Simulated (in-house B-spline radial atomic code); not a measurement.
HSE06 excitations of Fl2+

Method: HSE06. Computed with an all-electron radial atomic-structure program (B-spline basis): linear response of the closed shell [Rn] 5f14 6d10 7s2 with the functional's adiabatic kernel; scalar-relativistic (spin-free one-electron X2C), finite nucleus, no spin-orbit coupling, no double excitations, S, P, D and F terms only; shells from n = 5 respond. Only terms of natural parity with L up to 3 were computed.

The configuration is carried over from the isoelectronic series.

Spin-orbit coupling is strong here, so these LS terms don't match observed levels.

Command:
```bash
python run_td.py task.json out
```
Settings (radii: box in bohr, nucleus in fm):
```
Z                        114
electrons                112
configuration            [Rn] 5f14 6d10 7s2
hamiltonian              x2c
method                   hse06
box_radius               29.48
rms_radius               6.10357
intervals                72
```

Time taken, with all properties: 3.6 s on 1 thread of AMD EPYC 9R45 96-Core Processor (Zen 5) (shared host).

The lowest states, in the order of their Tamm-Dancoff energies; the method's threshold (minus the highest occupied level) is 31.10 eV. Labels give the largest channel, * marks a mixed state, and oscillator strengths are full-response dipole values. Semilocal kernels can invert the small singlet-triplet splittings of Rydberg terms. Energies in eV:

```json
{"state": "7s → 7p 3P", "full response": "13.028", "Tamm-Dancoff": "13.121", "oscillator strength": "-"}
{"state": "7s → 7p 1P", "full response": "14.821", "Tamm-Dancoff": "14.952", "oscillator strength": "0.782"}
{"state": "6d → 7p 3P", "full response": "16.149", "Tamm-Dancoff": "16.183", "oscillator strength": "-"}
{"state": "6d → 7p 3F", "full response": "16.207", "Tamm-Dancoff": "16.252", "oscillator strength": "-"}
{"state": "6d → 7p 1F", "full response": "16.732", "Tamm-Dancoff": "16.737", "oscillator strength": "-"}
{"state": "6d → 7p 1P", "full response": "?", "Tamm-Dancoff": "?", "oscillator strength": "?"}
{"state": "7s → 8s 3S", "full response": "20.927", "Tamm-Dancoff": "20.931", "oscillator strength": "-"}
{"state": "7s → 8s 1S", "full response": "?", "Tamm-Dancoff": "?", "oscillator strength": "-"}
{"state": "7s → 7d 3D", "full response": "23.021", "Tamm-Dancoff": "23.027", "oscillator strength": "-"}
{"state": "7s → 7d 1D", "full response": "23.188", "Tamm-Dancoff": "23.191", "oscillator strength": "-"}
{"state": "6d → 8s 3D", "full response": "24.081", "Tamm-Dancoff": "24.085", "oscillator strength": "-"}
{"state": "6d → 8s 1D", "full response": "24.233", "Tamm-Dancoff": "24.240", "oscillator strength": "-"}
{"state": "7s → 8p 3P", "full response": "24.468", "Tamm-Dancoff": "24.476", "oscillator strength": "-"}
{"state": "7s → 8p 1P", "full response": "24.708", "Tamm-Dancoff": "24.734", "oscillator strength": "0.0157"}
{"state": "6d → 7d 3S", "full response": "25.861", "Tamm-Dancoff": "25.874", "oscillator strength": "-"}
{"state": "7s → 6f 3F", "full response": "25.927", "Tamm-Dancoff": "25.939", "oscillator strength": "-"}
```

Q: Where does 6d → 7p 1P lie?

A: At 17.889 eV in full response, 18.142 eV in Tamm-Dancoff, oscillator strength 1.83.

Q: Where does 7s → 8s 1S lie?

A: At 21.364 eV in full response, 21.386 eV in Tamm-Dancoff.

Q: How large is the singlet-triplet splitting of 7s → 7p (P terms) in Tamm-Dancoff?

A: 1.83 eV, from the unrounded values.

Q: What polarisabilities and dispersion coefficient does the method give?

A: Dipole 12.58 bohr³, quadrupole 38.07 bohr⁵, C6 116 hartree·bohr⁶ for two such species.
